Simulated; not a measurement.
All-electron atom: Fl in [Rn] 5f14 6d9 7s2 7p3 (a chosen configuration; the ground configuration is not known). All-electron calculation, scalar-relativistic Kohn-Sham, PBE, spin-unpolarised, spherical densities, point nucleus. Program: a radial shooting solver on a logarithmic mesh with Libxc functionals.

Normalised radial functions P(r) = r R(r), r in bohr:

r	5d	5f	7p
0.00136	0.0002	0.0000	0.0031
0.001596	0.0003	0.0000	0.0040
0.001873	0.0005	0.0000	0.0050
0.002198	0.0007	0.0000	0.0064
0.002579	0.0011	0.0000	0.0080
0.003027	0.0016	0.0000	0.0101
0.003552	0.0024	0.0000	0.0127
0.004202	0.0037	0.0000	0.0159
0.004931	0.0056	0.0001	0.0198
0.005787	0.0083	0.0001	0.0243
0.006791	0.0124	0.0002	0.0297
0.007969	0.0183	0.0003	0.0359
0.009352	0.0270	0.0005	0.0428
0.01097	0.0395	0.0009	0.0501
0.01288	0.0572	0.0016	0.0576
0.01511	0.0821	0.0028	0.0644
0.01788	0.1181	0.0050	0.0697
0.02098	0.1643	0.0086	0.0718
0.02462	0.2241	0.0144	0.0692
0.02889	0.2986	0.0239	0.0604
0.0339	0.3864	0.0390	0.0440
0.03979	0.4824	0.0624	0.0196
0.04669	0.5762	0.0975	-0.0114
0.05479	0.6501	0.1485	-0.0454
0.0643	0.6798	0.2191	-0.0760
0.07606	0.6323	0.3170	-0.0948
0.08926	0.4860	0.4314	-0.0910
0.1047	0.2313	0.5583	-0.0606
0.1229	-0.1122	0.6801	-0.0060
0.1442	-0.4862	0.7695	0.0596
0.1693	-0.7959	0.7910	0.1136
0.1986	-0.9312	0.7091	0.1304
0.2331	-0.8063	0.4997	0.0936
0.2736	-0.4035	0.1645	0.0081
0.3236	0.2325	-0.2824	-0.1005
0.3798	0.8737	-0.7254	-0.1727
0.4457	1.3627	-1.0972	-0.1721
0.523	1.5702	-1.3223	-0.0862
0.6137	1.4785	-1.3657	0.0565
0.7202	1.1762	-1.2439	0.1983
0.8452	0.7998	-1.0123	0.2787
0.9918	0.4650	-0.7398	0.2601
1.164	0.2295	-0.4852	0.1411
1.377	0.0904	-0.2761	-0.0570
1.616	0.0305	-0.1428	-0.2649
1.896	0.0083	-0.0648	-0.4446
2.225	0.0017	-0.0255	-0.5653
2.611	0.0003	-0.0085	-0.6148
3.064	0.0000	-0.0024	-0.5978
3.596	0.0000	-0.0005	-0.5292
4.22	0.0000	-0.0001	-0.4291
4.952	0.0000	0.0000	-0.3186
5.858	0.0000	0.0000	-0.2114
6.874	0.0000	0.0000	-0.1293
8.067	0.0000	0.0000	-0.0705
9.467	0.0000	0.0000	-0.0336
11.11	0.0000	0.0000	-0.0137

5d: eigenvalue -314.33 eV, 2 radial nodes at r = 0.117, 0.306 bohr, <r> = 0.572 bohr, 90 % of the charge inside 0.822 bohr. 5f: eigenvalue -102.79 eV, 1 radial node at r = 0.292 bohr, <r> = 0.672 bohr, 90 % of the charge inside 1.01 bohr. 7p: eigenvalue -4.184 eV, 5 radial nodes at r = 0.0442, 0.125, 0.277, 0.578, 1.32 bohr, <r> = 3.34 bohr, 90 % of the charge inside 5.04 bohr.

Timing: the run behind this took 0.25 s on one thread (processor not recorded).
